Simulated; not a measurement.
`[SiH3]O[CH2][ZnH]` + `OC(F)F` → `FC(F)[O][ZnH]` + `CO[SiH3]` at 700 K and 1 bar (ligand exchange at a Zn–C bond).

Calculated with an electronic-structure code (gas phase, PBE0-D4/def2-TZVP geometries, no zero-point term in ΔE). CCSD(T)/CBS adds triple-zeta CCSD(T) − MP2 to the extrapolated MP2 energy (def2 sets, frozen cores). Scalar relativity is left out up to krypton. Each species was taken in one conformer, which may not be the lowest.

```tsv
species	CCSD(T)/CBS energy (Eh)	H − E (kJ/mol)	S (J/(mol·K))
`[SiH3]O[CH2][ZnH]`	-2184.28160	239.7	466.7
`OC(F)F`	-314.01610	142.9	339.1
`FC(F)[O][ZnH]`	-2092.41029	147.7	431.1
`CO[SiH3]`	-405.93001	235.1	385.6
```

H − E and S are ideal-gas, rigid-rotor, harmonic terms from PBE0-D4/def2-TZVP, for one conformer and one mirror image of each species. 1 Eh = 2625.50 kJ/mol, R = 8.31446 J/(mol·K).

Q: By hand: ΔE, ΔH, ΔS and ΔG.

A: ΔE = (-2092.41029) + (-405.93001) − (-2184.28160) − (-314.01610) = -0.04260 Eh = -111.8 kJ/mol. Δ(H − E) = 147.7 + 235.1 − 239.7 − 142.9 = 0.2, so ΔH = -111.6 kJ/mol. ΔS = 431.1 + 385.6 − 466.7 − 339.1 = 10.9 J/(mol·K). ΔG = -111.6 − 700 × (10.9)/1000 = -119.2 kJ/mol.

Q: By hand: the equilibrium constant, and the temperature at which ΔG would vanish if ΔH and ΔS stayed fixed.

A: log₁₀ K = −ΔG/(RT ln 10) = 8.9. ΔH and −TΔS have one sign here, so there is no such temperature.

The number of gas molecules stays the same, so ΔS is small and ΔH decides. A doubt of 5 kJ/mol in ΔE shifts log₁₀ K by 0.4 here. Other conformers and mirror images would add mixing entropy, several J/(mol·K) or more a flexible species. Modes under 60 cm⁻¹, often nearly free rotors, make the harmonic entropy too high. These are equilibria of isolated gas molecules and say nothing of rates. Largest T1 diagnostic: 0.015 (customary marks: 0.02 for closed shells, 0.045 for open ones).

ΔS is within the doubt of such terms, so its sign, and with it that verdict, could turn.

Wall times of runs on species here (6 to 10 atoms): PBE0-D4/def2-TZVP relaxation (4 runs), 12 to 49 s each; PBE0-D4/def2-TZVP vibrational analysis (4 runs), 39 s to 2.5 min each. They ran on 2 to 4 threads of Arm Neoverse N1 or Arm Neoverse V2 (where recorded). Some hosts were shared with other jobs. The program was a development build.
